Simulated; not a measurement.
Trial structure: Ga(CH3)3, start shape: T-shaped.

```xyz
13

Ga    -0.6722     0.0000     0.0000
C     -0.6722     0.0000     1.9119
H     -1.6997     0.0000     2.2758
H     -0.1585    -0.8898     2.2758
H     -0.1585     0.8898     2.2758
C     -0.6722     0.0000    -1.9119
H      0.3552     0.0000    -2.2758
H     -1.1860    -0.8898    -2.2758
H     -1.1860     0.8898    -2.2758
C      1.2397     0.0000     0.0000
H      1.6035     0.0000     1.0275
H      1.6035    -0.8898    -0.5137
H      1.6035     0.8898    -0.5137
```
Charge 0, spin multiplicity 1.

### Question
Describe the outcome of relaxing it with PBE-D3(BJ)/def2-TZVP, restricted as run.

### Answer
After 10 energy evaluations the energy has fallen by 40.3 kcal/mol and the intended bonds are there, in a shape that is trigonal planar. The end point (C3h): very flat minimum (lowest mode 17 cm⁻¹; its symmetry is not resolved).

Final geometry:
```xyz
13

Ga     0.0003     0.0000     0.0002
C     -1.0112     0.0000     1.7124
H     -2.0990     0.0000     1.5643
H     -0.7394    -0.8830     2.3114
H     -0.7394     0.8830     2.3114
C     -0.9775     0.0000    -1.7316
H     -0.3063     0.0000    -2.6004
H     -1.6322    -0.8830    -1.7952
H     -1.6322     0.8830    -1.7952
C      1.9889     0.0000     0.0194
H      2.4057     0.0000     1.0350
H      2.3711    -0.8830    -0.5158
H      2.3711     0.8830    -0.5158
```

Bonds are judged by distance (1.2 times the sum of covalent radii, 1.32 for bridging hydrogen, 1.5 where pieces are held stiffly; atoms across a flat four-ring of two O, N, S or halogen bridges, and doubly bridged s-block atoms, are not joined).
